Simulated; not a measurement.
Stepwise reaction of `C[O][Mo]([F])([F])([F])([F])[O]C` with water, as a gas-phase model of exchange steps in deposition or etching. ΔE in kJ/mol.

Calculated with an electronic-structure code (gas phase, PBE0-D4/def2-TZVP geometries, no zero-point term in ΔE). CCSD(T)/CBS adds triple-zeta CCSD(T) − MP2 to the extrapolated MP2 energy (def2 sets, frozen cores). This one scheme is used for every species. Functionals use def2-TZVPP. B3LYP here is the variant with VWN-RPA as its local correlation; programs differ in this. def2 core potentials past Kr. For Mo outer-core shells are correlated without core-valence functions, which leaves a few kJ/mol of doubt a bond. Each species was taken in one conformer, which may not be the lowest.

```
step                                                                               reaction  PBE-D4  B3LYP-D4  ωB97M-V  CCSD(T)/CBS
   1  `C[O][Mo]([F])([F])([F])([F])[O]C` + H₂O → `C[O][Mo]([OH])([F])([F])([F])[F]` + CH₃OH    32.5      34.8     28.5         37.5
   2  `C[O][Mo]([OH])([F])([F])([F])[F]` + H₂O → `[OH][Mo]([OH])([F])([F])([F])[F]` + CH₃OH    41.0      42.7     36.8         48.9
```

(1) By hand: ΔE of the 2 steps together at CCSD(T)/CBS.

Answers

(1) (37.5) + (48.9) = 86.4 kJ/mol, or 43.2 kJ/mol a step.

In ΔE each step is higher than the one before. All are uphill at CCSD(T)/CBS. PBE-D4 differs from CCSD(T)/CBS by -7.9 to -5.0 kJ/mol a step. Only this route is followed, and other bonds may react first. Isolated molecules leave out the surface, adducts and barriers. Largest T1 diagnostic: 0.025.

Wall-clock times of runs on species here (3 to 15 atoms): PBE-D4/def2-TZVPP single point (5 runs), 0.25 to 10 s each on 2 to 4 threads, plus one NVIDIA H100 GPU for 3 of the runs; PBE0-D4/def2-TZVP vibrational analysis (5 runs), 0.8 s to 3.5 min each on 2 to 4 threads, plus one NVIDIA H100 GPU for 3 of the runs. The processor was AMD EPYC 7R13 (where recorded). Some hosts and some GPUs were shared, and the program was a development build.
